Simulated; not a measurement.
Values are calculated unless marked as measured or tabulated.
Db II, configuration [Rn] 5f14 6d3 7s1 (not the ground configuration).

Code: a radial shooting solver on a logarithmic mesh with Libxc functionals. Model: scalar-relativistic Kohn-Sham, r2SCAN, spin-unpolarised, spherical densities, finite nucleus; meta-GGA in the generalised Kohn-Sham scheme; Fermi nuclear charge, rms radius 5.96 fm (estimated from 0.836 A^(1/3) + 0.57 fm).

Energy parts (hartree):
total: -39452.7546
kinetic: 49661.2717
electron-nucleus: -102835.5435
Hartree: 14324.5321
exchange-correlation: -603.0148

Orbitals (lengths in bohr, moments of r in powers of bohr; <r^-3> diverges for s and p1/2):
orbital  occ.  eigenvalue (hartree)      <r>  <r^-3>
1s          2             -5946.137  0.01105       -
2s          2             -1175.280  0.04633       -
2p          6             -921.0534  0.04520   85420
3s          2             -309.7792   0.1202       -
3p          6             -241.0349   0.1278   21900
3d         10             -193.2542   0.1173    2101
4s          2             -85.48739   0.2571       -
4p          6             -63.12157   0.2832    6172
4d         10             -44.82313   0.2925   553.7
4f         14             -26.95818   0.2806   128.7
5s          2             -20.73222   0.5173       -
5p          6             -13.50107   0.5904    1638
5d         10              -7.06054   0.6750   126.6
5f         14              -1.15218   0.8977   18.08
6s          2              -3.40823    1.114       -
6p          6              -1.66512    1.412   264.7
6d          3              -0.35602    2.336   8.464
7s          1              -0.46583    2.957       -

The highest occupied level is 6d at -9.688 eV. The electron density at the nucleus is 2.136e+07 e/bohr^3 (large components only).

Time and hardware: the calculation behind this needed 0.19 s of wall time on one thread (processor not recorded).
